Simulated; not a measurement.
The numbers below are computed, except where a source is named.
Valence configurations of Th II (all share [Rn]). Code: a radial shooting solver on a logarithmic mesh with Libxc functionals. Model: Dirac Kohn-Sham, PBEsol, spin-unpolarised, spherical densities, finite nucleus; open shells fill j = l - 1/2 first; Fermi nuclear charge, rms radius 5.7848 fm. Energies are relative to 6d1 7s2; eigenvalues in eV.

[
 {"valence": "5f1 7s2", "E (eV)": "-0.509", "e(5f5/2)": "-8.434", "e(6d3/2)": "-", "e(7p1/2)": "-", "e(7s1/2)": "-9.558"},
 {"valence": "5f0.5 6d0.5 7s2", "E (eV)": "-0.486", "e(5f5/2)": "-9.827", "e(6d3/2)": "-9.332", "e(7p1/2)": "-", "e(7s1/2)": "-9.823"},
 {"valence": "6d1 7s2", "E (eV)": "0.000", "e(5f5/2)": "-", "e(6d3/2)": "-9.851", "e(7p1/2)": "-", "e(7s1/2)": "-10.079"},
 {"valence": "5f1 6d1 7s1", "E (eV)": "0.340", "e(5f5/2)": "-7.109", "e(6d3/2)": "-7.933", "e(7p1/2)": "-", "e(7s1/2)": "-8.892"},
 {"valence": "6d2 7s1", "E (eV)": "0.370", "e(5f5/2)": "-", "e(6d3/2)": "-8.888", "e(7p1/2)": "-", "e(7s1/2)": "-9.395"},
 {"valence": "6d3", "E (eV)": "1.003", "e(5f5/2)": "-", "e(6d3/2)": "-7.950", "e(7p1/2)": "-", "e(7s1/2)": "-"},
 {"valence": "6d1 7s1.5 7p0.5", "E (eV)": "1.717", "e(5f5/2)": "-", "e(6d3/2)": "-10.185", "e(7p1/2)": "-6.890", "e(7s1/2)": "-10.334"},
 {"valence": "5f2 7s1", "E (eV)": "1.872", "e(5f5/2)": "-4.942", "e(6d3/2)": "-", "e(7p1/2)": "-", "e(7s1/2)": "-8.405"},
 {"valence": "6d1 7s1 7p1", "E (eV)": "3.444", "e(5f5/2)": "-", "e(6d3/2)": "-10.511", "e(7p1/2)": "-7.114", "e(7s1/2)": "-10.577"},
 {"valence": "7s2 7p1", "E (eV)": "3.532", "e(5f5/2)": "-", "e(6d3/2)": "-", "e(7p1/2)": "-7.595", "e(7s1/2)": "-11.225"}
]

NIST lists [Rn] 6d1 7s2 as the ground configuration; this level of theory puts 5f1 7s2 lower, by 0.509 eV. The energies are those of spherical spin-averaged densities, not of single terms.

Cost: 10 timed runs behind this took 0.24 to 0.28 s of wall time each (median 0.26 s), on one thread (processor not recorded).
